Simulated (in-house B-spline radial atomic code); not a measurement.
**Ionising Sg⁶⁺ with different functionals**

Computed with a radial B-spline atomic code at the basis-set limit: scalar-relativistic (spin-free X2C) Hamiltonian, Fermi nucleus of rms radius 5.96664 fm, spin-polarised at highest spin, spherical fractional occupations for the functionals, and exact exchange of hybrids averaged over the configuration. The ionisation energy is the difference of two self-consistent energies, [Rn] 5f14 → [Rn] 5f13, without Breit or QED terms; ε is the level of the shell that loses the electron (its least bound occupied spin orbital). There is no spin-orbit coupling in this Hamiltonian.

```tsv
method	rung	ΔSCF (eV)	-ε(5f) (eV)
PBE0	global hybrid	109.07	101.88
B3LYP	global hybrid	109.00	101.12
TPSSh	global hybrid	109.10	99.83
BHandHLYP	global hybrid	108.61	104.92
r2SCAN0	global hybrid	109.45	102.31
B97-1	global hybrid	109.00	101.24
HSE06	range-separated hybrid	109.03	101.42
wB97X	range-separated hybrid	108.82	104.03
CAM-B3LYP	range-separated hybrid	108.89	103.07
LC-wPBE	range-separated hybrid	108.99	103.96
```

Task: Among the functionals, which spreads more, the ΔSCF values or the orbital energies?

Result: The orbital energies: ΔSCF values span about 0.84 eV and the orbital energies 5.09 eV; here energy differences depend much less on the functional than eigenvalues do.

Task: How do they compare with the NIST value?

Result: NIST lists 109 eV ± 2 (tabulated theory, ground level to ground level). Errors run from -0.39 to +0.45 eV; all lie within about twice that uncertainty, so the table can't rank the methods.

Cost: 10 timed runs behind this needed 1.1 to 6.6 s of wall time each (median 1.5 s), on one thread (processor not recorded).
